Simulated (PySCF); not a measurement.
## Magnetic susceptibility: `[GeH3][CH2]N[SiH2]C1CC1`, C$_{4}$H$_{13}$GeNSi

Cartesian coordinates in Å; atom numbers follow the order of the lines, from 1:
```xyz
20

Ge    3.434    0.457   -0.312
C     2.178   -1.083   -0.444
N     0.814   -0.752   -0.757
Si   -0.290   -0.263    0.461
C    -1.933   -0.070   -0.423
C    -2.759    1.165   -0.205
C    -3.185   -0.127    0.402
H     3.500    1.212   -1.606
H     3.035    1.448    0.733
H     4.830    0.013    0.004
H     2.182   -1.615    0.509
H     2.569   -1.776   -1.200
H     0.734   -0.320   -1.667
H    -0.299   -1.365    1.434
H     0.039    0.983    1.185
H    -2.015   -0.511   -1.410
H    -2.370    1.931    0.450
H    -3.332    1.556   -1.033
H    -3.083   -0.247    1.470
H    -4.053   -0.627   -0.005
```

Method: GIAO B3LYP/pcSseg-1 magnetisability, rotational g tensor and spin-rotation constants, non-relativistic, gas phase in PySCF. Geometry: GFN2-xTB.

The calculation is non-relativistic, which matters for the atoms heavier than Zn.

Task: How diamagnetic is it, and how anisotropic?

Result: Isotropic -1697 × 10⁻³⁰ J/T², or -102.2 × 10⁻⁶ cm³/mol; principal values -1823, -1675, -1592 × 10⁻³⁰ J/T², anisotropy 203 × 10⁻³⁰ J/T² (root of half the summed squared differences of the principal values). The susceptibility is in cgs units.

Task: Split it along the inertial axes a, b, c into diamagnetic and paramagnetic parts about the centre of mass, with the quadrupole moment.

Result: 
```tsv
axis	χ (10⁻⁶ cm³/mol)	diamagnetic (10⁻⁶ cm³/mol)	paramagnetic (10⁻⁶ cm³/mol)	summed x² of all electrons (Å²)	quadrupole Θ (D Å)
a	-105.7	-417.6	312.0	594.9	+0.14
b	-98.8	-2687.0	2588.2	60.0	-3.21
c	-102.0	-2778.4	2676.4	38.4	+3.07
```
Anisotropies 2χaa − χbb − χcc = -10.5 and 2χbb − χaa − χcc = +10.0 × 10⁻⁶ cm³/mol. Θ is traceless in Buckingham's convention.

Task: And the rotational g tensor?

Result: 
| axis | rotational constant (GHz) | g | nuclear part | electronic part |
| --- | --- | --- | --- | --- |
| a | 4.7095 | -0.0264 | 0.6639 | -0.6903 |
| b | 0.4441 | -0.0035 | 0.5365 | -0.5400 |
| c | 0.4294 | -0.0035 | 0.5364 | -0.5399 |

Asymmetric top; isotopes 12C, 74Ge, 1H, 14N, 28Si; no vibrational averaging.

Run time: the PySCF run behind this (20 atoms in its input) took 34 s of wall time on one thread of AMD EPYC 9R45, with a peak memory of 1.1 GiB. The host was shared with other jobs, which can slow a run.
